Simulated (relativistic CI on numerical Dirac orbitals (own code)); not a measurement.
One change at a time: Bh⁷⁹⁺

Base calculation: Dirac-Coulomb-Breit CI, orbitals from a KLI potential per configuration, a model potential for QED, unscaled Slater integrals.

Configuration list (outside the closed core [Ne]): 3s2.3p6.3d10, 3s2.3p6.3d9.4s, 3s2.3p6.3d9.4p, 3s2.3p6.3d9.4d, 3s2.3p5.3d10.4s, 3s2.3p6.3d9.4f, 3s2.3p6.3d8.4s2, 3s2.3p5.3d10.4p, 3s2.3p6.3d8.4s.4p, 3s2.3p5.3d10.4d, 3s2.3p6.3d8.4s.4d, 3s2.3p6.3d9.5s, 3s2.3p6.3d8.4p2, 3s2.3p5.3d9.4s2, 3s2.3p5.3d10.4f, 3s2.3p6.3d9.5p, 3s.3p6.3d10.4s, 3s2.3p6.3d8.4p.4d, 3s2.3p6.3d9.5d, 3s2.3p5.3d9.4s.4p, 3s2.3p6.3d9.5f, 3s2.3p6.3d9.5g, 3s2.3p6.3d8.4d2, 3s2.3p5.3d9.4s.4d, 3s.3p6.3d10.4p, 3s2.3p5.3d9.4p2, 3s2.3p4.3d10.4s2, 3s2.3p6.3d9.6s, 3s.3p6.3d9.4s2, 3s2.3p5.3d10.5s, 3s2.3p6.3d9.6p, 3s2.3p5.3d9.4p.4d, 3s.3p6.3d10.4d, 3s2.3p6.3d9.6d, 3s2.3p4.3d10.4s.4p, 3s2.3p5.3d10.5p. Levels of other configurations are missing.

The lowest level and the first level of each name with at least 55 % of one term (blank where a level has no safe partner in the second run):

| Level | Base (eV) | Shift (eV) |
| --- | --- | --- |
| 3s2.3p6.3d10 1S_0 | 0.00 | 0.00 |
| 3s2.3p6.3d9.4s 3D_3 | 3658.49 | -0.04 |
| 3s2.3p6.3d9.4s 1D_2 | 3662.13 | -0.37 |
| 3s2.3p6.3d9.4s 3D_1 | 4043.05 | -0.08 |
| 3s2.3p6.3d9.4s 3D_2 | 4044.92 | -0.32 |
| 3s2.3p6.3d9.4p 3F°_2 | 4232.70 | +0.12 |
| 3s2.3p6.3d9.4p 3F°_4 | 4607.85 | +0.06 |
| 3s2.3p6.3d9.4p 1P°_1 | 4609.51 | +0.35 |
| 3s2.3p6.3d9.4p 3D°_3 | 4616.74 | -0.79 |
| 3s2.3p5.3d10.4s 3P°_2 | 4687.66 | -0.75 |
| 3s2.3p5.3d10.4s 1P°_1 | 4694.69 | -1.49 |
| 3s2.3p6.3d9.4p 3P°_0 | 4988.02 | +0.58 |
| 3s2.3p6.3d9.4d 1P_1 | 5006.72 | +0.67 |
| 3s2.3p6.3d9.4d 3G_5 | 5009.23 | +0.31 |
| 3s2.3p6.3d9.4d 3D_3 | 5016.66 | -0.31 |
| 3s2.3p6.3d9.4d 3F_4 | 5019.73 | -0.66 |
| 3s2.3p6.3d9.4d 3P_0 | 5065.17 | -3.89 |
| 3s2.3p6.3d9.4d 3G_3 | 5251.76 | +0.18 |
| 3s2.3p6.3d9.4f 3P°_0 | 5261.40 | +1.77 |
| 3s2.3p6.3d9.4d 3F_2 | 5262.42 | -0.81 |
| 3s2.3p6.3d9.4f 3P°_1 | 5268.08 | +1.09 |
| 3s2.3p6.3d9.4d 1S_0 | 5309.36 | -6.15 |

At this charge energies of transitions that change n are usually good to better than 1 %, and those within a shell (Δn = 0) to a few per cent.

One thing was changed in a second run, which moved the levels as shown. Which?
A. valence Slater integrals scaled by 0.9
B. QED terms removed
C. configuration mixing switched off
D. Breit term removed

A. Valence Slater integrals scaled by 0.9. Scaling acts on the splittings between terms and on the mixing, and leaves the fine structure of pure LS terms nearly alone; in jj coupling it moves the levels of one term differently.

LS names give the leading component of a level, which can be under half, so a name can repeat, a term be missing and a line seem to break the LS rules.

Of two timed runs behind this, the shorter needed 4.5 s of wall time and the longer 4.6 s, on one thread (processor not recorded).
